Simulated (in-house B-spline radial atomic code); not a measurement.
Inner levels of curium as electrons are removed. A shift is the extra binding of the orbital against the neutral atom ([Rn] 5f5/2(6) 5f7/2(1) 6d3/2(1) 7s2). The density at the nucleus is averaged over the nuclear charge. Computed with a radial B-spline atomic code at the basis-set limit: Dirac-Hartree-Fock, jj configuration that fills j = l - 1/2 first, finite nuclei.

A number in brackets counts the electrons of a j subshell.

```json
{"ion": "Cm21+", "configuration": "[Xe] 4f14 5d3/2(4) 5d5/2(3)", "shift of 3p1/2 (eV)": "470.14", "shift of 2s1/2 (eV)": "473.15", "shift of 3s1/2 (eV)": "470", "radius of 3p1/2 (bohr)": "0.12923", "radius of 2s1/2 (bohr)": "0.052881", "radius of 3s1/2 (bohr)": "0.1378", "Σ<r²> (bohr²)": "12.208", "change of density at nucleus (bohr⁻³)": "-2244.52"}
{"ion": "Cm22+", "configuration": "[Xe] 4f14 5d3/2(4) 5d5/2(2)", "shift of 3p1/2 (eV)": "508.44", "shift of 2s1/2 (eV)": "512.47", "shift of 3s1/2 (eV)": "508.14", "radius of 3p1/2 (bohr)": "0.12922", "radius of 2s1/2 (bohr)": "0.052881", "radius of 3s1/2 (bohr)": "0.13779", "Σ<r²> (bohr²)": "11.478", "change of density at nucleus (bohr⁻³)": "-1853.59"}
{"ion": "Cm23+", "configuration": "[Xe] 4f14 5d3/2(4) 5d5/2(1)", "shift of 3p1/2 (eV)": "?", "shift of 2s1/2 (eV)": "?", "shift of 3s1/2 (eV)": "?", "radius of 3p1/2 (bohr)": "?", "radius of 2s1/2 (bohr)": "?", "radius of 3s1/2 (bohr)": "?", "Σ<r²> (bohr²)": "?", "change of density at nucleus (bohr⁻³)": "?"}
{"ion": "Cm24+", "configuration": "[Xe] 4f14 5d3/2(4)", "shift of 3p1/2 (eV)": "?", "shift of 2s1/2 (eV)": "?", "shift of 3s1/2 (eV)": "?", "radius of 3p1/2 (bohr)": "?", "radius of 2s1/2 (bohr)": "?", "radius of 3s1/2 (bohr)": "?", "Σ<r²> (bohr²)": "?", "change of density at nucleus (bohr⁻³)": "?"}
{"ion": "Cm25+", "configuration": "[Xe] 4f14 5d3/2(3)", "shift of 3p1/2 (eV)": "628.22", "shift of 2s1/2 (eV)": "636.05", "shift of 3s1/2 (eV)": "627.53", "radius of 3p1/2 (bohr)": "0.12918", "radius of 2s1/2 (bohr)": "0.052878", "radius of 3s1/2 (bohr)": "0.13775", "Σ<r²> (bohr²)": "9.4517", "change of density at nucleus (bohr⁻³)": "-558.06"}
{"ion": "Cm26+", "configuration": "[Xe] 4f14 5d3/2(2)", "shift of 3p1/2 (eV)": "669.98", "shift of 2s1/2 (eV)": "679.45", "shift of 3s1/2 (eV)": "669.23", "radius of 3p1/2 (bohr)": "0.12916", "radius of 2s1/2 (bohr)": "0.052877", "radius of 3s1/2 (bohr)": "0.13774", "Σ<r²> (bohr²)": "8.8345", "change of density at nucleus (bohr⁻³)": "-73.77"}
{"ion": "Cm27+", "configuration": "[Xe] 4f14 5d3/2(1)", "shift of 3p1/2 (eV)": "712.44", "shift of 2s1/2 (eV)": "723.62", "shift of 3s1/2 (eV)": "711.61", "radius of 3p1/2 (bohr)": "0.12915", "radius of 2s1/2 (bohr)": "0.052876", "radius of 3s1/2 (bohr)": "0.13772", "Σ<r²> (bohr²)": "8.2363", "change of density at nucleus (bohr⁻³)": "425.77"}
{"ion": "Cm28+", "configuration": "[Xe] 4f14", "shift of 3p1/2 (eV)": "755.58", "shift of 2s1/2 (eV)": "768.57", "shift of 3s1/2 (eV)": "754.67", "radius of 3p1/2 (bohr)": "0.12913", "radius of 2s1/2 (bohr)": "0.052874", "radius of 3s1/2 (bohr)": "0.1377", "Σ<r²> (bohr²)": "7.656", "change of density at nucleus (bohr⁻³)": "940.55"}
{"ion": "Cm29+", "configuration": "[Kr] 4d10 4f14 5s2 5p1/2(2) 5p3/2(3)", "shift of 3p1/2 (eV)": "800.58", "shift of 2s1/2 (eV)": "815.44", "shift of 3s1/2 (eV)": "799.34", "radius of 3p1/2 (bohr)": "0.12911", "radius of 2s1/2 (bohr)": "0.052873", "radius of 3s1/2 (bohr)": "0.13769", "Σ<r²> (bohr²)": "7.1346", "change of density at nucleus (bohr⁻³)": "1577.58"}
{"ion": "Cm30+", "configuration": "[Kr] 4d10 4f14 5s2 5p1/2(2) 5p3/2(2)", "shift of 3p1/2 (eV)": "846.16", "shift of 2s1/2 (eV)": "862.95", "shift of 3s1/2 (eV)": "844.56", "radius of 3p1/2 (bohr)": "0.12909", "radius of 2s1/2 (bohr)": "0.052871", "radius of 3s1/2 (bohr)": "0.13768", "Σ<r²> (bohr²)": "6.6256", "change of density at nucleus (bohr⁻³)": "2229.12"}
{"ion": "Cm31+", "configuration": "[Kr] 4d10 4f14 5s2 5p1/2(2) 5p3/2(1)", "shift of 3p1/2 (eV)": "892.3", "shift of 2s1/2 (eV)": "911.11", "shift of 3s1/2 (eV)": "890.34", "radius of 3p1/2 (bohr)": "0.12908", "radius of 2s1/2 (bohr)": "0.052869", "radius of 3s1/2 (bohr)": "0.13766", "Σ<r²> (bohr²)": "6.1286", "change of density at nucleus (bohr⁻³)": "2895.01"}
{"ion": "Cm32+", "configuration": "[Kr] 4d10 4f14 5s2 5p1/2(2)", "shift of 3p1/2 (eV)": "939.01", "shift of 2s1/2 (eV)": "959.9", "shift of 3s1/2 (eV)": "936.68", "radius of 3p1/2 (bohr)": "0.12906", "radius of 2s1/2 (bohr)": "0.052867", "radius of 3s1/2 (bohr)": "0.13765", "Σ<r²> (bohr²)": "5.6432", "change of density at nucleus (bohr⁻³)": "3575.61"}
{"ion": "Cm33+", "configuration": "[Kr] 4d10 4f14 5s2 5p1/2(1)", "shift of 3p1/2 (eV)": "988.74", "shift of 2s1/2 (eV)": "1013.09", "shift of 3s1/2 (eV)": "986.92", "radius of 3p1/2 (bohr)": "0.12906", "radius of 2s1/2 (bohr)": "0.052864", "radius of 3s1/2 (bohr)": "0.13763", "Σ<r²> (bohr²)": "5.234", "change of density at nucleus (bohr⁻³)": "2782.44"}
{"ion": "Cm34+", "configuration": "[Kr] 4d10 4f14 5s2", "shift of 3p1/2 (eV)": "?", "shift of 2s1/2 (eV)": "?", "shift of 3s1/2 (eV)": "?", "radius of 3p1/2 (bohr)": "?", "radius of 2s1/2 (bohr)": "?", "radius of 3s1/2 (bohr)": "?", "Σ<r²> (bohr²)": "?", "change of density at nucleus (bohr⁻³)": "?"}
{"ion": "Cm35+", "configuration": "[Kr] 4d10 4f14 5s1", "shift of 3p1/2 (eV)": "1090.94", "shift of 2s1/2 (eV)": "1120.89", "shift of 3s1/2 (eV)": "1088.83", "radius of 3p1/2 (bohr)": "0.12903", "radius of 2s1/2 (bohr)": "0.05286", "radius of 3s1/2 (bohr)": "0.13761", "Σ<r²> (bohr²)": "4.4544", "change of density at nucleus (bohr⁻³)": "-9134.77"}
{"ion": "Cm36+", "configuration": "[Kr] 4d10 4f14", "shift of 3p1/2 (eV)": "1143.38", "shift of 2s1/2 (eV)": "1175.42", "shift of 3s1/2 (eV)": "1140.42", "radius of 3p1/2 (bohr)": "0.12901", "radius of 2s1/2 (bohr)": "0.052859", "radius of 3s1/2 (bohr)": "0.1376", "Σ<r²> (bohr²)": "4.0825", "change of density at nucleus (bohr⁻³)": "-20550.8"}
{"ion": "Cm37+", "configuration": "[Kr] 4d10 4f5/2(6) 4f7/2(7)", "shift of 3p1/2 (eV)": "1223.71", "shift of 2s1/2 (eV)": "1254.73", "shift of 3s1/2 (eV)": "1220.2", "radius of 3p1/2 (bohr)": "0.12899", "radius of 2s1/2 (bohr)": "0.052861", "radius of 3s1/2 (bohr)": "0.13757", "Σ<r²> (bohr²)": "3.9161", "change of density at nucleus (bohr⁻³)": "-19888.6"}
```

Fill in the row of Cm23+.

shift of 3p1/2 (eV): 547.44; shift of 2s1/2 (eV): 552.56; shift of 3s1/2 (eV): 546.99; radius of 3p1/2 (bohr): 0.12921; radius of 2s1/2 (bohr): 0.05288; radius of 3s1/2 (bohr): 0.13778; Σ<r²> (bohr²): 10.772; change of density at nucleus (bohr⁻³): -1447.68.

Fill in the row of Cm24+.

shift of 3p1/2 (eV): 587.14; shift of 2s1/2 (eV): 593.42; shift of 3s1/2 (eV): 586.52; radius of 3p1/2 (bohr): 0.1292; radius of 2s1/2 (bohr): 0.052879; radius of 3s1/2 (bohr): 0.13777; Σ<r²> (bohr²): 10.089; change of density at nucleus (bohr⁻³): -1027.27.

Fill in the row of Cm34+.

shift of 3p1/2 (eV): 1039.05; shift of 2s1/2 (eV): 1066.98; shift of 3s1/2 (eV): 1037.76; radius of 3p1/2 (bohr): 0.12905; radius of 2s1/2 (bohr): 0.052861; radius of 3s1/2 (bohr): 0.13761; Σ<r²> (bohr²): 4.8341; change of density at nucleus (bohr⁻³): 1955.18.

Timing: 18 timed runs behind this took 0.65 to 2.7 s of wall time each (median 1.1 s), on one thread (processor not recorded).
